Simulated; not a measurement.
Results of a calculation; reference values are marked as such.
Problem. Coulomb parameter of the 5d shell of the rhenium ion Re+ in the model configuration [Xe] 4f14 5d4 6s1 6p1, as a second difference U = [E(n + 0.5) + E(n - 0.5) - 2 E(n)] / (0.5)^2 with all orbitals relaxed. "Bare": the charge of the atom changes with n. "Screened": the 6p shell takes up the change at fixed total charge, which measures U(5d,5d) + U(6p,6p) - 2 U(5d,6p). Code: a radial shooting solver on a logarithmic mesh with Libxc functionals. Model: scalar-relativistic Kohn-Sham, PBE, spin-unpolarised, spherical densities, finite nucleus; Fermi nuclear charge, rms radius 5.3698 fm. Estimate both.

Solution. U(bare) = 10.207 eV, U(screened by 6p) = 1.986 eV, against the Slater integral F0(5d,5d) = 13.988 eV with frozen orbitals.

Run times: 5 timed runs behind this took 0.21 to 0.23 s of wall time each (median 0.22 s), on one thread of Arm Neoverse N1. The hosts were shared, so the times are rough.
